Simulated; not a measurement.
```yaml
crystal:
  periodic: [false, false, false]
  atoms:
    - {symbol: O, position_ang: [-2.511468, 0.043959, -1.094563]}
    - {symbol: H, position_ang: [-2.857888, -0.750839, -1.339123]}
    - {symbol: C, position_ang: [-0.856064, 3.593867, 0.950839]}
    - {symbol: C, position_ang: [0.190513, 2.973568, 0.516291]}
    - {symbol: C, position_ang: [0.120920, 1.723896, 0.202707]}
    - {symbol: C, position_ang: [-1.009713, 1.113281, 0.314380]}
    - {symbol: S, position_ang: [-1.145413, -0.507861, -0.045409]}
    - {symbol: C, position_ang: [0.192984, -0.972056, 1.084880]}
    - {symbol: C, position_ang: [0.431509, -0.347590, 2.192350]}
    - {symbol: C, position_ang: [1.132519, -0.901419, 3.125653]}
    - {symbol: C, position_ang: [1.606501, -2.091650, 2.962488]}
    - {symbol: C, position_ang: [1.379740, -2.726606, 1.863693]}
    - {symbol: C, position_ang: [0.663726, -2.167332, 0.941029]}
    - {symbol: S, position_ang: [0.329800, -3.044689, -0.411841]}
    - {symbol: C, position_ang: [0.407278, -1.872098, -1.545671]}
    - {symbol: C, position_ang: [1.068328, -2.093112, -2.639866]}
    - {symbol: C, position_ang: [1.107890, -1.200059, -3.565776]}
    - {symbol: C, position_ang: [0.487344, -0.075399, -3.408191]}
    - {symbol: C, position_ang: [-0.182059, 0.151298, -2.332663]}
    - {symbol: C, position_ang: [-0.212970, -0.743730, -1.401513]}
    - {symbol: C, position_ang: [-2.068402, 1.723382, 0.725850]}
    - {symbol: C, position_ang: [-1.980759, 2.967910, 1.056573]}
    - {symbol: H, position_ang: [-0.795416, 4.572635, 1.202507]}
    - {symbol: H, position_ang: [1.071871, 3.462665, 0.422315]}
    - {symbol: H, position_ang: [0.939495, 1.225689, -0.120256]}
    - {symbol: H, position_ang: [0.058206, 0.581469, 2.342569]}
    - {symbol: H, position_ang: [1.307295, -0.397718, 3.986663]}
    - {symbol: H, position_ang: [2.160492, -2.526856, 3.689408]}
    - {symbol: H, position_ang: [1.759138, -3.653274, 1.711921]}
    - {symbol: H, position_ang: [1.555604, -2.973845, -2.745285]}
    - {symbol: H, position_ang: [1.626554, -1.381742, -4.415817]}
    - {symbol: H, position_ang: [0.507510, 0.624930, -4.138596]}
    - {symbol: H, position_ang: [-0.734031, 0.989619, -2.221556]}
    - {symbol: H, position_ang: [-2.946508, 1.225855, 0.745468]}
    - {symbol: H, position_ang: [-2.804536, 3.453866, 1.388540]}
basis:
  gaussian: {orbitals: cc-pVTZ, fitting: {mean_field: def2-universal-jkfit}, nuclear_model: gaussian}
magnetization: {spin_polarized: true, initial_magnetization: 0}
hamiltonian: {xc: {name: CAM-B3LYP}}
scf: {omitted_lower_state_checks: [starts]}
output: {forces: true}
```

```sh
$ dft run in.yaml --threads 2 --pin off --events-out ev --progress --plain --max-ram 32768MiB --backend cuda --devices 0, --max-vram 18GiB
```

It prints (some lines left out):

```
Functional definition: CAM-B3LYP
1935 factors; integrals over basis functions are off by at most 8.3e-1 eV
1935 factors; integrals over basis functions are off by at most 1.2e-6 eV
mean field evaluation 1: about -42566.8702 eV, gradient 8.8e1 eV
mean field evaluation 2: about -42561.3379 eV, gradient 9.6e1 eV
mean field evaluation 4: about -42597.9102 eV, gradient 8.0e0 eV
mean field evaluation 8: about -42598.1835 eV, gradient 5.9e-1 eV
mean field evaluation 16: about -42598.1853 eV, gradient 5.7e-4 eV
mean field -42598.18529876 eV, -1565.4544356422 hartree, gradient 2.3e-5 eV, S^2 0.000000; 0 other end points of the search recorded, 0 dependent functions left out
reference -42598.18550520 eV, -1565.4544432289 hartree; 81, 81 occupied and 753, 753 virtual orbitals, 1935 factors
Total energy: -42598.18550520 eV, -1565.4544432289 hartree
Atom 0 at    -2.511468     0.043959    -1.094563 Å, force    -0.169000     3.096490    -0.042609 eV/Å
Atom 1 at    -2.857888    -0.750839    -1.339123 Å, force    -1.871616    -3.251580    -1.272505 eV/Å
Atom 2 at    -0.856064     3.593867     0.950839 Å, force     0.194041     3.105738     0.837182 eV/Å
Atom 3 at     0.190513     2.973568     0.516291 Å, force     2.895281     1.599772    -0.351793 eV/Å
Atom 4 at     0.120920     1.723896     0.202707 Å, force     2.393400    -1.165131    -0.997838 eV/Å
Atom 5 at    -1.009713     1.113281     0.314380 Å, force    -0.316315    -2.488440    -0.509955 eV/Å
Atom 6 at    -1.145413    -0.507861    -0.045409 Å, force    -2.032035    -2.344133     1.974891 eV/Å
Atom 7 at     0.192984    -0.972056     1.084880 Å, force    -2.249533     1.939843    -3.053307 eV/Å
Atom 8 at     0.431509    -0.347590     2.192350 Å, force    -0.977871     2.809126     0.506475 eV/Å
Atom 9 at     1.132519    -0.901419     3.125653 Å, force     0.542943     1.655404     2.728070 eV/Å
Atom 10 at     1.606501    -2.091650     2.962488 Å, force     1.809094    -1.473212     2.386285 eV/Å
Atom 11 at     1.379740    -2.726606     1.863693 Å, force     1.178170    -2.725609    -0.171071 eV/Å
Atom 12 at     0.663726    -2.167332     0.941029 Å, force    -0.261991    -1.330231    -1.810818 eV/Å
Atom 13 at     0.329800    -3.044689    -0.411841 Å, force    -0.936017    -5.439608    -0.344783 eV/Å
Atom 14 at     0.407278    -1.872098    -1.545671 Å, force     0.032259    -1.430616     1.099698 eV/Å
Atom 15 at     1.068328    -2.093112    -2.639866 Å, force     1.471043    -2.607667    -0.509039 eV/Å
Atom 16 at     1.107890    -1.200059    -3.565776 Å, force     1.674303    -0.524392    -2.769289 eV/Å
Atom 17 at     0.487344    -0.075399    -3.408191 Å, force     0.219909     2.300476    -2.372779 eV/Å
Atom 18 at    -0.182059     0.151298    -2.332663 Å, force    -1.190692     2.699126     0.184148 eV/Å
Atom 19 at    -0.212970    -0.743730    -1.401513 Å, force    -1.149072     0.287594     2.091554 eV/Å
Atom 20 at    -2.068402     1.723382     0.725850 Å, force    -2.629683    -1.055048     0.528379 eV/Å
Atom 21 at    -1.980759     2.967910     1.056573 Å, force    -2.694761     1.596834     1.172689 eV/Å
Atom 22 at    -0.795416     4.572635     1.202507 Å, force     0.181542     2.941773     0.753860 eV/Å
Atom 23 at     1.071871     3.462665     0.422315 Å, force     2.639195     1.497991    -0.271774 eV/Å
Atom 24 at     0.939495     1.225689    -0.120256 Å, force     2.467390    -1.384314    -0.927556 eV/Å
Atom 25 at     0.058206     0.581469     2.342569 Å, force    -1.052550     2.659549     0.571424 eV/Å
Atom 26 at     1.307295    -0.397718     3.986663 Å, force     0.524717     1.502268     2.581010 eV/Å
Atom 27 at     2.160492    -2.526856     3.689408 Å, force     1.666233    -1.293153     2.198621 eV/Å
Atom 28 at     1.759138    -3.653274     1.711921 Å, force     1.140673    -2.764195    -0.418144 eV/Å
Atom 29 at     1.555604    -2.973845    -2.745285 Å, force     1.479324    -2.619073    -0.376397 eV/Å
Atom 30 at     1.626554    -1.381742    -4.415817 Å, force     1.550382    -0.535298    -2.565016 eV/Å
Atom 31 at     0.507510     0.624930    -4.138596 Å, force     0.074991     2.096217    -2.215186 eV/Å
Atom 32 at    -0.734031     0.989619    -2.221556 Å, force    -1.512554     2.507417     0.175228 eV/Å
Atom 33 at    -2.946508     1.225855     0.745468 Å, force    -2.631368    -1.349762     0.185230 eV/Å
Atom 34 at    -2.804536     3.453866     1.388540 Å, force    -2.459832     1.485845     1.005114 eV/Å
Dipole moment:     0.396821     0.256980     0.066976 e Å
Checks for a lower state left out: starts
```

It took 36 s on 2 threads of AMD EPYC 7R13 on a shared host and a share (18 GiB) of an NVIDIA H100 80GB HBM3, peak host memory 1.6 GiB.
